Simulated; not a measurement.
Task: Charge is removed step by step from the 3s down level of K, starting from [Ne] 3s(up 1, down 1) 3p6 4s1. Code: a radial shooting solver on a logarithmic mesh with Libxc functionals. Model: scalar-relativistic Kohn-Sham, BLYP, spin-polarised, spherical densities, point nucleus; open shells are filled with parallel spins first. At the starting occupation the eigenvalue is -34.977 eV. Estimate the energy to remove one whole electron from this level, the eigenvalue at the end, and how far E(n) bends from a straight line.

Result: Delta-SCF 41.263 eV; final eigenvalue -47.855 eV; the deviation from the straight line is -1.613 eV at 0.5 electron removed, the largest on the grid computed. Slater's transition state (half an electron removed) gives 41.192 eV. Integrating minus the eigenvalue over the occupation (Janak's theorem) gives 41.266 eV. In this scalar-relativistic scheme the density is built from large components alone, so the theorem holds only approximately. The mean slope of the eigenvalue, de/dn, is 12.9 eV per electron.

Run times: 11 timed runs behind this needed 0.16 to 0.18 s of wall time each (median 0.17 s), on one thread (processor not recorded).
